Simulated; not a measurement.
`OC#[C][GeH3]` and `O[SiH2]C#[C][GeH3]` differ in one atom or group.

PBE0-D4/def2-TZVP geometries, multiplicity 1. Each molecule was computed in one conformer, which needn't be the lowest.

Scalar relativity is left out up to krypton.

```
                                        property  `OC#[C][GeH3]`
           LUMO energy (ωB97M-V/def2-TZVPP) / eV            1.82
              HOMO energy (PBE0/def2-TZVPP) / eV           -7.19
             HOMO energy (B3LYP/def2-TZVPP) / eV           -6.96
           HOMO energy (ωB97M-V/def2-TZVPP) / eV           -9.42
             LUMO energy (B3LYP/def2-TZVPP) / eV           -0.11
size of the dipole moment (B3LYP/def2-TZVPP) / D            1.90
```

Question: What does the change do to each property? (Best estimate.)

Answer: the program gave:
| property | `O[SiH2]C#[C][GeH3]` | shift |
| --- | --- | --- |
| LUMO energy (ωB97M-V/def2-TZVPP) / eV | 1.09 | -0.73 |
| HOMO energy (PBE0/def2-TZVPP) / eV | -8.08 | -0.89 |
| HOMO energy (B3LYP/def2-TZVPP) / eV | -7.84 | -0.88 |
| HOMO energy (ωB97M-V/def2-TZVPP) / eV | -10.28 | -0.86 |
| LUMO energy (B3LYP/def2-TZVPP) / eV | -1.01 | -0.90 |
| size of the dipole moment (B3LYP/def2-TZVPP) / D | 1.74 | -0.16 |

With PBE0 the HOMO falls by 0.89 eV and the LUMO falls by 1.09 eV, so the gap narrows by about 0.20 eV. PBE moves the HOMO by -0.94 eV and ωB97M-V by -0.86 eV. Dipoles are sizes alone; their direction can turn.

B3LYP here is the variant with VWN-RPA as its local correlation; programs differ in this.

Positive LUMOs are unbound, so they and the gaps depend on the basis.

Wall times of runs on species here (8 to 11 atoms): PBE0-D4/def2-TZVPP single point (2 runs), 2.9 to 3.2 s each; B97M-V/def2-TZVPP single point (2 runs), 6.5 to 9.5 s each; wB97M-V/def2-TZVPP single point (2 runs), 9.5 to 13 s each; PBE0-D4/def2-TZVP relaxation (2 runs), 25 to 30 s each; PBE0-D4/def2-TZVP vibrational analysis (2 runs), 2.1 to 2.4 min each. They ran on 2 to 4 threads of Arm Neoverse V2 or Intel Xeon at 2.8 GHz. The hosts were shared with other jobs. The program was a development build.
